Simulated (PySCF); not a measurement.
PySCF input file for SiF2, SMILES F[Si]F (connectivity only; charge and spin as stated), neutral, multiplicity 1, B3LYP/def2-TZVPD. The structure is a stationary point at r2SCAN-D4/def2-TZVP. The isomer is the one that the SMILES or the coordinates give; other isomers of the formula were not compared.

```python
import numpy as np
from pyscf import gto, scf, dft, lo
from pyscf.data import radii
from pyscf.prop.polarizability import rks as pol

mol = gto.M(
    atom='''
    Si    0.00000000    0.00000000    0.57660981
    F     0.00000000    1.23301221   -0.44847429
    F     0.00000000   -1.23301221   -0.44847429
    ''',
    basis='def2-TZVPD',
    charge=0,
    spin=0,
    symmetry=True,
    max_memory=2000,
    verbose=4,
)
mf = dft.RKS(mol, xc='b3lyp').density_fit(auxbasis='def2-universal-jkfit')
mf.grids.level = 3
mf.conv_tol = 1e-10
mf.max_cycle = 100
mf.kernel()
mf.analyze()

# [left out here: the lines that compute and print the populations, bond orders and multipoles]
```

It prints:

```
PySCF version 2.14.0

[INPUT] verbose = 4
[INPUT] num. atoms = 3
[INPUT] num. electrons = 32
[INPUT] charge = 0
[INPUT] spin (= nelec alpha-beta = 2S) = 0
[INPUT] symmetry True subgroup None
[INPUT] Mole.unit = angstrom
[INPUT] Symbol           X                Y                Z      unit          X                Y                Z       unit  Magmom
[INPUT]  1 Si     0.000000000000   0.000000000000   0.576609810000 AA    0.000000000000   0.000000000000   1.089634621637 Bohr   0.0
[INPUT]  2 F      0.000000000000   1.233012210000  -0.448474290000 AA    0.000000000000   2.330055385145  -0.847493582009 Bohr   0.0
[INPUT]  3 F      0.000000000000  -1.233012210000  -0.448474290000 AA    0.000000000000  -2.330055385145  -0.847493582009 Bohr   0.0

nuclear repulsion = 100.546599824547
point group symmetry = C2v
symmetry origin: [0.00000000e+00 0.00000000e+00 7.08647296e-09]
symmetry axis x: [-1. -0. -0.]
symmetry axis y: [0. 1. 0.]
symmetry axis z: [0. 0. 1.]
num. orbitals of irrep A1 = 46
num. orbitals of irrep A2 = 17
num. orbitals of irrep B1 = 23
num. orbitals of irrep B2 = 37
number of shells = 43
number of NR pGTOs = 179
number of NR cGTOs = 123
basis = def2-TZVPD
ecp = {}


[settings echo left out]
init E= -489.487430122875
HOMO (A1) = -0.281200902960414  LUMO (B1) = -0.0915165298821918  gap/eV = 5.16157
cycle= 1 E= -489.292971444535  delta_E= 0.194  |g|= 0.817  |ddm|= 1.32
HOMO (A1) = -0.274338331230567  LUMO (B1) = -0.0942955772275678  gap/eV = 4.89921
cycle= 2 E= -488.995620035638  delta_E= 0.297  |g|= 1.62  |ddm|= 1.09
HOMO (A1) = -0.303820249076459  LUMO (B1) = -0.0931200713531446  gap/eV = 5.73344
cycle= 3 E= -489.399186922204  delta_E= -0.404  |g|= 0.0261  |ddm|= 0.701
HOMO (A1) = -0.30157111758583  LUMO (B1) = -0.0894144627316056  gap/eV = 5.77308
cycle= 4 E= -489.399289805994  delta_E= -0.000103  |g|= 0.0125  |ddm|= 0.0466
HOMO (A1) = -0.30213571939818  LUMO (B1) = -0.090053903594649  gap/eV = 5.77104
cycle= 5 E= -489.399310555379  delta_E= -2.07e-05  |g|= 0.00148  |ddm|= 0.00846
HOMO (A1) = -0.30191965201621  LUMO (B1) = -0.0898907988909556  gap/eV = 5.76960
cycle= 6 E= -489.399311061  delta_E= -5.06e-07  |g|= 0.000258  |ddm|= 0.00172
HOMO (A1) = -0.30197972455602  LUMO (B1) = -0.0899355931421013  gap/eV = 5.77001
cycle= 7 E= -489.399311074829  delta_E= -1.38e-08  |g|= 6.17e-05  |ddm|= 0.000317
HOMO (A1) = -0.301977052137126  LUMO (B1) = -0.08993476220604  gap/eV = 5.76996
cycle= 8 E= -489.399311075372  delta_E= -5.43e-10  |g|= 9.67e-06  |ddm|= 4.01e-05
HOMO (A1) = -0.301976641623739  LUMO (B1) = -0.0899346025278707  gap/eV = 5.76996
cycle= 9 E= -489.399311075387  delta_E= -1.51e-11  |g|= 6.76e-07  |ddm|= 7.24e-06
HOMO (A1) = -0.301976765679207  LUMO (B1) = -0.0899347430285147  gap/eV = 5.76996
Extra cycle  E= -489.399311075386  delta_E= 1.25e-12  |g|= 7.61e-07  |ddm|= 1.26e-06
converged SCF energy = -489.399311075386
**** SCF Summaries ****
Total Energy =                        -489.399311075385867
Nuclear Repulsion Energy =             100.546599824546988
One-electron Energy =                 -880.311568341004772
Two-electron Energy =                  290.365657441071960
Two-electron Coulomb Energy =          332.284396070735397
DFT Exchange-Correlation Energy =      -41.918738629663423
HOMO-LUMO gap [eV] =                     5.769957330809571
Wave-function symmetry = A1
occupancy for each irrep:     A1   A2   B1   B2
                               8    1    2    5
**** MO energy ****
MO #1 (A1 #1), energy= -66.195718952479 occ= 2
MO #2 (B2 #1), energy= -24.6972872582702 occ= 2
MO #3 (A1 #2), energy= -24.6972732126985 occ= 2
MO #4 (A1 #3), energy= -5.3473878520451 occ= 2
MO #5 (B1 #1), energy= -3.70794312435988 occ= 2
MO #6 (B2 #2), energy= -3.70514231832988 occ= 2
MO #7 (A1 #4), energy= -3.70157292011346 occ= 2
MO #8 (A1 #5), energy= -1.2201536572904 occ= 2
MO #9 (B2 #3), energy= -1.19885793944376 occ= 2
MO #10 (A1 #6), energy= -0.575312961457279 occ= 2
MO #11 (B2 #4), energy= -0.510617926275096 occ= 2
MO #12 (A1 #7), energy= -0.481453314284764 occ= 2
MO #13 (B1 #2), energy= -0.478759374977056 occ= 2
MO #14 (A2 #1), energy= -0.450352967292273 occ= 2
MO #15 (B2 #5), energy= -0.43363488292313 occ= 2
MO #16 (A1 #8), energy= -0.301976765679207 occ= 2
MO #17 (B1 #3), energy= -0.0899347430285147 occ= 0
MO #18 (B2 #6), energy= -0.00627613034084362 occ= 0
MO #19 (A1 #9), energy= 0.00472789466444719 occ= 0
MO #20 (A1 #10), energy= 0.032296490974641 occ= 0
MO #21 (A1 #11), energy= 0.0791712163111682 occ= 0
MO #22 (B2 #7), energy= 0.0805797581890335 occ= 0
MO #23 (B1 #4), energy= 0.0918172670906188 occ= 0
MO #24 (B1 #5), energy= 0.103194123563453 occ= 0
MO #25 (A2 #2), energy= 0.103811444245101 occ= 0
MO #26 (A1 #12), energy= 0.113593888264159 occ= 0
MO #27 (B2 #8), energy= 0.132765163211987 occ= 0
MO #28 (A1 #13), energy= 0.156940155846059 occ= 0
MO #29 (A1 #14), energy= 0.163710988041111 occ= 0
MO #30 (A2 #3), energy= 0.173245866166758 occ= 0
MO #31 (B2 #9), energy= 0.17888840449825 occ= 0
[...]
MO #67 (B1 #13), energy= 1.16593164363043 occ= 0
MO #68 (A1 #28), energy= 1.22824946251017 occ= 0
MO #69 (B2 #20), energy= 1.37388634932085 occ= 0
MO #70 (A2 #9), energy= 1.37882796138045 occ= 0
MO #71 (B1 #14), energy= 1.4836250294919 occ= 0
MO #72 (A1 #29), energy= 1.51313386305998 occ= 0
MO #73 (B2 #21), energy= 1.51846951710179 occ= 0
MO #74 (A1 #30), energy= 1.57465122061743 occ= 0
MO #75 (B2 #22), energy= 1.7495060338084 occ= 0
MO #76 (B2 #23), energy= 2.2177076961906 occ= 0
MO #77 (B1 #15), energy= 2.23070059562209 occ= 0
MO #78 (A2 #10), energy= 2.23113120774161 occ= 0
MO #79 (A1 #31), energy= 2.2513433268054 occ= 0
MO #80 (B1 #16), energy= 2.39359199226569 occ= 0
MO #81 (B2 #24), energy= 2.43822434953146 occ= 0
MO #82 (A2 #11), energy= 2.45142490691441 occ= 0
MO #83 (A1 #32), energy= 2.58280255140591 occ= 0
MO #84 (A1 #33), energy= 2.64909076157625 occ= 0
MO #85 (B2 #25), energy= 2.80995642193342 occ= 0
MO #86 (B1 #17), energy= 3.28136349635727 occ= 0
MO #87 (A2 #12), energy= 3.3366904470579 occ= 0
MO #88 (A1 #34), energy= 3.38646068243064 occ= 0
MO #89 (B2 #26), energy= 3.3884985955282 occ= 0
MO #90 (A1 #35), energy= 3.75998961046227 occ= 0
MO #91 (B2 #27), energy= 3.83438631265848 occ= 0
MO #92 (A1 #36), energy= 4.08123521876887 occ= 0
MO #93 (B2 #28), energy= 4.29239992763723 occ= 0
MO #94 (B1 #18), energy= 6.04785319770118 occ= 0
MO #95 (A1 #37), energy= 6.23851175010222 occ= 0
MO #96 (B2 #29), energy= 6.32247058321764 occ= 0
MO #97 (A2 #13), energy= 6.81758830440309 occ= 0
MO #98 (A2 #14), energy= 6.83717277667806 occ= 0
MO #99 (B1 #19), energy= 6.83843447788538 occ= 0
MO #100 (A1 #38), energy= 6.83882468013688 occ= 0
MO #101 (B2 #30), energy= 6.84138939353175 occ= 0
MO #102 (B2 #31), energy= 6.85213901648674 occ= 0
MO #103 (A1 #39), energy= 6.85480719273448 occ= 0
MO #104 (B1 #20), energy= 6.89021316549675 occ= 0
MO #105 (A2 #15), energy= 6.94206848619084 occ= 0
MO #106 (B1 #21), energy= 6.9425158651877 occ= 0
MO #107 (B2 #32), energy= 6.95502769946286 occ= 0
MO #108 (A1 #40), energy= 6.97134670677397 occ= 0
MO #109 (A1 #41), energy= 7.0841084036188 occ= 0
MO #110 (B2 #33), energy= 7.22671236733468 occ= 0
MO #111 (B2 #34), energy= 8.41539174696354 occ= 0
MO #112 (B1 #22), energy= 8.41705126441649 occ= 0
MO #113 (A2 #16), energy= 8.42071826604865 occ= 0
MO #114 (A1 #42), energy= 8.43373586867634 occ= 0
MO #115 (B2 #35), energy= 8.52887886657319 occ= 0
MO #116 (B1 #23), energy= 8.53007901511448 occ= 0
MO #117 (A2 #17), energy= 8.55016343808206 occ= 0
MO #118 (A1 #43), energy= 8.65185523911656 occ= 0
MO #119 (A1 #44), energy= 8.6794402816961 occ= 0
MO #120 (B2 #36), energy= 8.86498473406441 occ= 0
MO #121 (A1 #45), energy= 11.366439562449 occ= 0
MO #122 (A1 #46), energy= 56.9434071306827 occ= 0
MO #123 (B2 #37), energy= 57.1834273656219 occ= 0
 ** Mulliken pop on meta-lowdin orthogonal AOs  **
 ** Mulliken pop  **
pop of  0 Si 1s           1.99999
pop of  0 Si 2s           1.99964
pop of  0 Si 3s           1.69640
pop of  0 Si 4s           0.01550
pop of  0 Si 5s           0.00107
pop of  0 Si 6s           0.00029
pop of  0 Si 2px          1.99981
pop of  0 Si 2py          1.99985
pop of  0 Si 2pz          1.99987
pop of  0 Si 3px          0.21742
pop of  0 Si 3py          0.32179
pop of  0 Si 3pz          0.68517
pop of  0 Si 4px          0.00398
pop of  0 Si 4py          0.00982
pop of  0 Si 4pz          0.00637
pop of  0 Si 5px          0.00009
pop of  0 Si 5py          0.00335
pop of  0 Si 5pz          0.00161
pop of  0 Si 6px          0.00001
pop of  0 Si 6py          0.00021
pop of  0 Si 6pz          0.00019
pop of  0 Si 3dxy         0.01152
pop of  0 Si 3dyz         0.00786
pop of  0 Si 3dz^2        0.00885
pop of  0 Si 3dxz         0.00677
pop of  0 Si 3dx2-y2      0.01709
pop of  0 Si 4dxy         0.00109
pop of  0 Si 4dyz         0.00241
pop of  0 Si 4dz^2        0.00140
pop of  0 Si 4dxz         0.00058
pop of  0 Si 4dx2-y2      0.00106
pop of  0 Si 5dxy         0.00013
pop of  0 Si 5dyz         0.00215
pop of  0 Si 5dz^2        0.00024
pop of  0 Si 5dxz         0.00009
pop of  0 Si 5dx2-y2      0.00072
pop of  0 Si 4f-3         0.00053
pop of  0 Si 4f-2         0.00099
pop of  0 Si 4f-1         0.00115
pop of  0 Si 4f+0         0.00027
pop of  0 Si 4f+1         0.00008
pop of  0 Si 4f+2         0.00040
pop of  0 Si 4f+3         0.00056
pop of  1 F 1s            1.99996
pop of  1 F 2s            1.84525
pop of  1 F 3s            0.00194
pop of  1 F 4s            0.00195
pop of  1 F 5s            0.00214
pop of  1 F 6s            0.00115
pop of  1 F 2px           1.87178
pop of  1 F 2py           1.85566
pop of  1 F 2pz           1.87961
pop of  1 F 3px           0.00109
pop of  1 F 3py           0.00111
pop of  1 F 3pz           0.00216
pop of  1 F 4px           0.00077
pop of  1 F 4py           0.00154
pop of  1 F 4pz           0.00125
pop of  1 F 5px           0.00114
pop of  1 F 5py           0.00072
pop of  1 F 5pz           0.00095
pop of  1 F 3dxy          0.00146
pop of  1 F 3dyz          0.00423
pop of  1 F 3dz^2         0.00182
pop of  1 F 3dxz          0.00107
pop of  1 F 3dx2-y2       0.00199
pop of  1 F 4dxy          0.00045
pop of  1 F 4dyz          0.00142
pop of  1 F 4dz^2         0.00076
pop of  1 F 4dxz          0.00043
pop of  1 F 4dx2-y2       0.00079
pop of  1 F 5dxy          0.00007
pop of  1 F 5dyz          0.00019
pop of  1 F 5dz^2         0.00018
pop of  1 F 5dxz          0.00012
pop of  1 F 5dx2-y2       0.00033
pop of  1 F 4f-3          0.00003
pop of  1 F 4f-2          0.00004
pop of  1 F 4f-1          0.00010
pop of  1 F 4f+0          0.00004
pop of  1 F 4f+1          0.00000
pop of  1 F 4f+2          0.00011
pop of  1 F 4f+3          0.00002
pop of  2 F 1s            1.99996
pop of  2 F 2s            1.84525
pop of  2 F 3s            0.00194
pop of  2 F 4s            0.00195
pop of  2 F 5s            0.00214
pop of  2 F 6s            0.00115
pop of  2 F 2px           1.87178
pop of  2 F 2py           1.85566
pop of  2 F 2pz           1.87961
pop of  2 F 3px           0.00109
pop of  2 F 3py           0.00111
pop of  2 F 3pz           0.00216
pop of  2 F 4px           0.00077
pop of  2 F 4py           0.00154
pop of  2 F 4pz           0.00125
pop of  2 F 5px           0.00114
pop of  2 F 5py           0.00072
pop of  2 F 5pz           0.00095
pop of  2 F 3dxy          0.00146
pop of  2 F 3dyz          0.00423
pop of  2 F 3dz^2         0.00182
pop of  2 F 3dxz          0.00107
pop of  2 F 3dx2-y2       0.00199
pop of  2 F 4dxy          0.00045
pop of  2 F 4dyz          0.00142
pop of  2 F 4dz^2         0.00076
pop of  2 F 4dxz          0.00043
pop of  2 F 4dx2-y2       0.00079
pop of  2 F 5dxy          0.00007
pop of  2 F 5dyz          0.00019
pop of  2 F 5dz^2         0.00018
pop of  2 F 5dxz          0.00012
pop of  2 F 5dx2-y2       0.00033
pop of  2 F 4f-3          0.00003
pop of  2 F 4f-2          0.00004
pop of  2 F 4f-1          0.00010
pop of  2 F 4f+0          0.00004
pop of  2 F 4f+1          0.00000
pop of  2 F 4f+2          0.00011
pop of  2 F 4f+3          0.00002
 [note: PySCF takes these on meta-Lowdin orbitals]
 ** Mulliken atomic charges  **
charge of    0Si =      0.97163
charge of    1F =     -0.48582
charge of    2F =     -0.48582
Dipole moment(X, Y, Z, Debye):  0.00000,  0.00000,  1.21085
Mulliken charges [ 0.4474 -0.2237 -0.2237] spin [0. 0. 0.]
lowdin charges [ 0.5985 -0.2993 -0.2993] spin [0. 0. 0.]
meta_lowdin charges [ 0.9716 -0.4858 -0.4858] spin [0. 0. 0.]
IAO charges [ 1.0425 -0.5212 -0.5212] spin [0. 0. 0.]
bond order Si1-F2: Mayer 0.988, Wiberg (Lowdin) 2.151
bond order Si1-F3: Mayer 0.988, Wiberg (Lowdin) 2.151
bond order F2-F3: Mayer 0.001, Wiberg (Lowdin) 0.351
dipole / D [ 0.     -0.      1.2109] traceless quadrupole (Buckingham) / D A [[ 4.3129  0.      0.    ]
 [ 0.     -3.2329 -0.    ]
 [ 0.     -0.     -1.08  ]]
ESP charges [ 0.3091 -0.1545 -0.1545]
Isotropic polarizability 29.2413153251
Polarizability anisotropy 1.95421430351
```

The run converged.
